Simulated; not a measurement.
Valence configurations of Pa I (all share [Rn]). Calculated with a radial shooting solver on a logarithmic mesh with Libxc functionals: Dirac Kohn-Sham, PBE, spin-unpolarised, spherical densities, finite nucleus; open shells fill j = l - 1/2 first; Fermi nuclear charge, rms radius 5.6995 fm. Energies are relative to 5f2 6d1 7s2; eigenvalues in eV.

| valence | E (eV) | e(5f5/2) | e(6d3/2) | e(7p1/2) | e(7s1/2) |
|---|---|---|---|---|---|
| 5f2 6d1 7s2 | 0.000 | -2.388 | -2.553 | - | -4.099 |
| 5f2.5 6d0.5 7s2 | 0.296 | -1.219 | -2.212 | - | -3.935 |
| 5f2 6d1.5 7s1.5 | 0.795 | -1.918 | -2.269 | - | -3.902 |
| 5f1 6d2 7s2 | 0.797 | -5.123 | -3.305 | - | -4.412 |
| 5f1.5 6d1 7s2 7p0.5 | 0.892 | -4.773 | -3.656 | -1.993 | -4.784 |
| 5f3 7s2 | 0.965 | -0.307 | - | - | -3.811 |
| 5f2 6d2 7s1 | 1.632 | -1.497 | -2.015 | - | -3.726 |
| 5f2 6d1 7s1 7p1 | 2.595 | -3.346 | -3.302 | -2.033 | -4.677 |
| 5f1 6d1 7s2 7p1 | 2.816 | -7.362 | -4.821 | -2.416 | -5.459 |
| 5f2 6d3 | 3.407 | -0.815 | -1.612 | - | - |

NIST lists [Rn] 5f2 6d1 7s2 as the ground configuration; this level of theory agrees among the configurations tried. The energies are those of spherical spin-averaged densities, not of single terms.

Run times: 10 timed runs behind this took 0.2 to 0.3 s of wall time each (median 0.22 s), on one thread (processor not recorded).
